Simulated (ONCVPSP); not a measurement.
# Logarithmic derivatives: Ho (Z = 67), ONCV

holmium (Ho), optimised norm-conserving Vanderbilt (ONCV), made with ONCVPSP 4.0.1 (LDA (Perdew-Wang 92), scalar-relativistic). Core [Kr] 4d10, reference 4f11 5s2 5p6 6s1 6p1. Waves: 5s+6s: rc 2.30 bohr, ncon 4, nbas 9, qcut 4.5 1/bohr, 2 projectors; 5p+6p: rc 2.15 bohr, ncon 4, nbas 7, qcut 7.8 1/bohr, 2 projectors; d scattering state at 0.33 Ha: rc 2.15 bohr, ncon 4, nbas 8, qcut 4.4 1/bohr, 2 projectors, debl 1.4 Ha; 4f: rc 1.15 bohr, ncon 3, nbas 8, qcut 16.6 1/bohr, 2 projectors, debl 3.7 Ha. Local part: polynomial inside 0.90 bohr (lpopt 3, dvloc0 -1 Ha). Core correction: none.

In the d channel the program set the typed energies aside and used 0.050, 1.450 Ha.

The phase is arctan(r·R′/R) of the radial function R(r), unwrapped; energies in Ha, scanned from -3 to 5 Ha. A pole is an energy at which the radial function vanishes at the test radius. The pseudo phase is shifted by a multiple of π to meet the all-electron one at the reference energy, and phase errors are pseudo minus all-electron; the curves can meet again beyond the range given. Levels narrower than the energy grid can be missing from the lists of poles.

Problem. For each channel, where are the poles, and over which energies does the pseudopotential scatter like the atom?

Solution.

```
channel  radius (bohr)  reference energy (Ha)  poles, all-electron  poles, pseudo  unbroken range about the reference energy with phases within 0.05 rad  phase error 1 Ha above the reference energy (rad)
      s           2.33                  -0.18          -1.79, 2.82    -1.79, 2.74                                                              below 4.0                                             -0.001
      p           2.18                  -0.07          -0.59, 4.77    -0.59, 3.42                                                              below 3.3                                             -0.001
      d           2.18                   0.05                 1.07           1.07                                                        the whole range                                             -0.000
      f           1.16                  -0.18                 0.78           0.78                                                        the whole range                                             +0.000
```

Note: ghosts flagged at negative energy: s at -86.5 eV; GHOST(+) flagged for p at 95.6 eV. A true bound ghost makes a file unfit for plane-wave use.

Phases in the p channel:

```tsv
E (Ha)	all-electron	pseudo
-2.98	1.278	1.278
-2.54	1.218	1.218
-2.10	1.101	1.101
-1.66	0.732	0.732
-1.22	-0.843	-0.843
-0.78	-1.476	-1.476
-0.34	-1.659	-1.659
0.10	-1.785	-1.785
0.54	-1.938	-1.938
0.98	-2.240	-2.242
1.42	-3.078	-3.089
1.86	-4.014	-4.028
2.30	-4.351	-4.364
2.74	-4.493	-4.510
3.18	-4.572	-4.609
3.62	-4.624	-7.546
4.06	-4.663	-7.771
4.50	-4.695	-7.814
4.94	-4.723	-7.846
```

Cost: the ONCVPSP run behind this took 5 s of wall time on one thread (processor not recorded).
